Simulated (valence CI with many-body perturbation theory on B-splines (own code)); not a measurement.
## Mc¹²⁺: E2, M1 decay

Method: relativistic CI+MBPT: three valence electrons over a frozen Dirac-Fock core [Rn] 5f14, a basis of 9 s, 9 p, 10 d, 8 f, 5 g, 3 h, 1 i functions for each j, with the one-electron correlation potential Σ1, the two-electron term Σ2, the three-electron term Σ3, Breit, model QED; selected CI, second order for the rest, scaled by the run's own slope (own B-spline code, finite nucleus).

No measured levels were compared; by estimate terms of the open shell hold to 2 to 4 % of their energy, and close levels can change places. Core correlation moves these levels by up to 13000 cm⁻¹, and in measured spectra 5 to 20 % of such shifts remained as error; rates that hang on mixing are uncertain with them. The list stops below the first excitations out of the core. The start configuration was taken from a lighter ion of the sequence.

Lines 1 to 50 of 119 in falling wavelength, among levels below 45.396 eV, chosen from the decays that carry over 1 % of a level's rate. Wavelengths and rates use the calculated energies, so an error of 2000 cm⁻¹ moves a line at 901.2 nm by 18 % and its rate by three times that or more. Electric multipoles are in the length gauge, E1 and E2 with the static RPA response of the core. Weak lines are less certain than strong ones. Lines between different terms over intervals too small for the method are left out, as are lines whose strength nearly cancels.

Levels are named by their leading jj configuration (3d3/2^4 stands for four electrons in 3d with j = 3/2), which in mixed levels can hold well under half, so a name can repeat and another be missing. Letters in brackets count levels of one name in rising energy.

| λ vac (nm) | Upper | Lower | Type | A (s⁻¹) | Branch % |
| --- | --- | --- | --- | --- | --- |
| 901.2 | (6d3/2^2 6d5/2) J=7/2 | (6d3/2^2 6d5/2) J=5/2 [a] | M1 | 1.93e+01 | 74.5 |
| 413.0 | (6d3/2 6d5/2^2) J=7/2 [b] | (6d3/2 6d5/2^2) J=7/2 [a] | M1 | 3.16e+01 | 1.9 |
| 411.2 | (6d3/2^2 6d5/2) J=5/2 [b] | (6d3/2^2 6d5/2) J=7/2 | M1 | 1.46e+01 | 3.4 |
| 342.4 | (6d3/2^2 6d5/2) J=5/2 [b] | (6d3/2^2 6d5/2) J=3/2 | M1 | 8.91e+01 | 20.5 |
| 318.1 | (6d3/2 6d5/2^2) J=3/2 [a] | (6d3/2^2 6d5/2) J=5/2 [b] | M1 | 8.34e+01 | 1.3 |
| 314.8 | (6d5/2^3) J=3/2 | (6d3/2 6d5/2^2) J=3/2 [b] | M1 | 1.26e+02 | 1.9 |
| 308.2 | (6d3/2 6d5/2^2) J=3/2 [b] | (6d3/2 6d5/2^2) J=1/2 | M1 | 9.03e+01 | 2.4 |
| 292.7 | (6d3/2 6d5/2^2) J=3/2 [b] | (6d3/2 6d5/2^2) J=3/2 [a] | M1 | 1.34e+02 | 3.5 |
| 282.4 | (6d3/2^2 6d5/2) J=5/2 [b] | (6d3/2^2 6d5/2) J=5/2 [a] | M1 | 2.41e+01 | 5.5 |
| 271.1 | (6d3/2 6d5/2^2) J=5/2 [a] | (6d3/2^2 6d5/2) J=5/2 [b] | M1 | 5.50e+02 | 17.3 |
| 229.7 | (6d5/2^3) J=5/2 | (6d3/2 6d5/2^2) J=3/2 [b] | M1 | 3.39e+02 | 3.9 |
| 224.0 | (6d3/2 6d5/2^2) J=5/2 [b] | (6d3/2^2 6d5/2) J=5/2 [b] | M1 | 7.12e+02 | 35.6 |
| 216.3 | (6d5/2^3) J=9/2 | (6d3/2 6d5/2^2) J=11/2 | M1 | 1.99e+02 | 3.1 |
| 216.2 | (6d3/2 6d5/2^2) J=7/2 [b] | (6d3/2^2 6d5/2) J=5/2 [b] | M1 | 1.89e+02 | 11.4 |
| 215.7 | (6d3/2 6d5/2^2) J=7/2 [a] | (6d3/2^2 6d5/2) J=7/2 | M1 | 9.36e+02 | 18.2 |
| 212.0 | (6d3/2^2 6d5/2) J=5/2 [a] | (6d3/2^3) J=3/2 | M1 | 2.63e+03 | 100.0 |
| 208.6 | (6d3/2 6d5/2 7s) J=7/2 [a] | (6d3/2^2 7s) J=5/2 | M1 | 2.54e+03 | 3.9 |
| 198.2 | (6d3/2 6d5/2^2) J=9/2 | (6d3/2^2 6d5/2) J=9/2 | M1 | 1.82e+03 | 61.7 |
| 194.5 | (6d3/2 6d5/2^2) J=9/2 | (6d3/2^2 6d5/2) J=7/2 | M1 | 1.12e+03 | 37.9 |
| 189.7 | (6d5/2^3) J=3/2 | (6d3/2 6d5/2^2) J=5/2 [b] | M1 | 2.58e+02 | 4.0 |
| 187.4 | (6d3/2^2 6d5/2) J=3/2 | (6d3/2^3) J=3/2 | M1 | 2.10e+03 | 99.6 |
| 180.9 | (6d3/2 6d5/2^2) J=3/2 [a] | (6d3/2^2 6d5/2) J=1/2 | M1 | 6.47e+02 | 10.3 |
| 175.9 | (6d5/2^3) J=9/2 | (6d3/2 6d5/2^2) J=9/2 | M1 | 2.48e+03 | 39.2 |
| 175.4 | (6d3/2 6d5/2^2) J=1/2 | (6d3/2^2 6d5/2) J=1/2 | M1 | 3.65e+03 | 92.5 |
| 174.1 | (6d3/2 6d5/2^2) J=7/2 [a] | (6d3/2^2 6d5/2) J=5/2 [a] | M1 | 4.19e+03 | 81.6 |
| 171.7 | (6d3/2^2 6d5/2) J=7/2 | (6d3/2^3) J=3/2 | E2 | 6.62e+00 | 25.5 |
| 170.3 | (6d3/2^2 6d5/2) J=1/2 | (6d3/2^3) J=3/2 | M1 | 7.85e+02 | 95.5 |
| 170.3 | (6d3/2^2 6d5/2) J=1/2 | (6d3/2^3) J=3/2 | E2 | 3.37e+01 | 4.1 |
| 167.3 | (6d3/2 6d5/2 7s) J=5/2 [a] | (6d3/2^2 7s) J=3/2 | M1 | 2.58e+03 | 3.8 |
| 165.3 | (6d5/2^3) J=3/2 | (6d3/2 6d5/2^2) J=5/2 [a] | M1 | 2.05e+03 | 31.5 |
| 164.9 | (6d3/2 6d5/2^2) J=3/2 [a] | (6d3/2^2 6d5/2) J=3/2 | M1 | 3.79e+03 | 60.2 |
| 163.7 | (6d3/2 6d5/2^2) J=11/2 | (6d3/2^2 6d5/2) J=9/2 | M1 | 1.25e+03 | 98.9 |
| 163.4 | (6d3/2 6d5/2^2) J=5/2 [a] | (6d3/2^2 6d5/2) J=7/2 | M1 | 1.16e+02 | 3.6 |
| 161.5 | (6d5/2^3) J=9/2 | (6d3/2 6d5/2^2) J=7/2 [a] | M1 | 3.57e+03 | 56.4 |
| 160.4 | (6d3/2 6d5/2^2) J=1/2 | (6d3/2^2 6d5/2) J=3/2 | M1 | 2.24e+02 | 5.7 |
| 159.0 | (6d5/2^3) J=5/2 | (6d3/2 6d5/2^2) J=7/2 [b] | M1 | 8.18e+02 | 9.3 |
| 157.7 | (6d3/2 6d5/2 7s) J=5/2 [b] | (6d3/2^2 7s) J=5/2 | M1 | 1.48e+03 | 1.6 |
| 155.7 | (6d5/2^3) J=3/2 | (6d3/2 6d5/2^2) J=1/2 | M1 | 1.53e+03 | 23.4 |
| 155.1 | (6d5/2^3) J=5/2 | (6d3/2 6d5/2^2) J=5/2 [b] | M1 | 1.23e+03 | 14.0 |
| 152.4 | (6d3/2 6d5/2^2) J=3/2 [b] | (6d3/2^2 6d5/2) J=5/2 [b] | M1 | 2.05e+03 | 53.3 |
| 151.7 | (6d5/2^3) J=3/2 | (6d3/2 6d5/2^2) J=3/2 [a] | M1 | 2.36e+03 | 36.2 |
| 151.3 | (6d3/2 6d5/2^2) J=5/2 [a] | (6d3/2^2 6d5/2) J=3/2 | M1 | 2.13e+03 | 67.2 |
| 149.6 | (6d3/2 6d5/2^2) J=3/2 [a] | (6d3/2^2 6d5/2) J=5/2 [a] | M1 | 1.70e+03 | 27.0 |
| 145.0 | (6d3/2 6d5/2^2) J=5/2 [b] | (6d3/2^2 6d5/2) J=7/2 | M1 | 1.04e+03 | 52.1 |
| 143.7 | (6d3/2 6d5/2^2) J=7/2 [b] | (6d3/2^2 6d5/2) J=9/2 | M1 | 5.77e+02 | 34.9 |
| 143.7 | (6d3/2 6d5/2^2) J=7/2 [b] | (6d3/2^2 6d5/2) J=9/2 | E2 | 3.38e+01 | 2.0 |
| 141.7 | (6d3/2 6d5/2^2) J=7/2 [b] | (6d3/2^2 6d5/2) J=7/2 | M1 | 6.52e+02 | 39.5 |
| 138.4 | (6d5/2^3) J=5/2 | (6d3/2 6d5/2^2) J=5/2 [a] | M1 | 2.30e+03 | 26.1 |
| 138.3 | (6d3/2 6d5/2^2) J=5/2 [a] | (6d3/2^2 6d5/2) J=5/2 [a] | M1 | 3.05e+02 | 9.6 |
| 128.7 | (6d5/2^3) J=5/2 | (6d3/2 6d5/2^2) J=3/2 [a] | M1 | 2.48e+03 | 28.1 |

Run time: a run of the calculation behind this needed 2.5 min of wall time on one thread of Intel Xeon at 2.3 GHz. The host was shared with other jobs.
